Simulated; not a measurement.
Values are calculated unless marked as measured or tabulated.
Problem. Species: neutral moscovium. Configuration: [Rn] 5f14 6d10 7s1.75 7p3.25 (fractional occupations, a model configuration). Code: a radial shooting solver on a logarithmic mesh with Libxc functionals. Model: Dirac Kohn-Sham, PBE, spin-unpolarised, spherical densities, point nucleus; open shells fill j = l - 1/2 first.

Spin-orbit splittings of the eigenvalues, e(l+1/2) - e(l-1/2), with zeta = 2 splitting/(2l+1) and mean radii in bohr:

| shell | occ. | splitting (eV) | zeta (eV) | <r> j=l-1/2 | <r> j=l+1/2 |
|---|---|---|---|---|---|
| 2p | 6 | 12760 | 8506 | 0.02917 | 0.04326 |
| 3p | 6 | 3104 | 2069 | 0.09337 | 0.1185 |
| 3d | 10 | ? | ? | 0.1008 | 0.1075 |
| 4p | 6 | 892.5 | 595.0 | 0.2129 | 0.2584 |
| 4d | 10 | 138.0 | 55.20 | 0.2495 | 0.2612 |
| 4f | 14 | 40.96 | 11.70 | 0.2401 | 0.2456 |
| 5p | 6 | 260.4 | 173.6 | 0.4347 | 0.5225 |
| 5d | 10 | 35.70 | 14.28 | 0.5491 | 0.5742 |
| 5f | 14 | 7.921 | 2.263 | 0.6505 | 0.6658 |
| 6p | 6 | 58.04 | 38.69 | 0.9134 | 1.138 |
| 6d | 10 | 4.888 | 1.955 | 1.424 | 1.529 |
| 7p | 3.25 | 5.009 | 3.340 | 2.532 | 3.772 |

Estimate the 3d splitting.

Solution. 505.3 eV (zeta = 202.1 eV).

Timing: the run behind this needed 0.2 s (wall time) on one thread (processor not recorded).
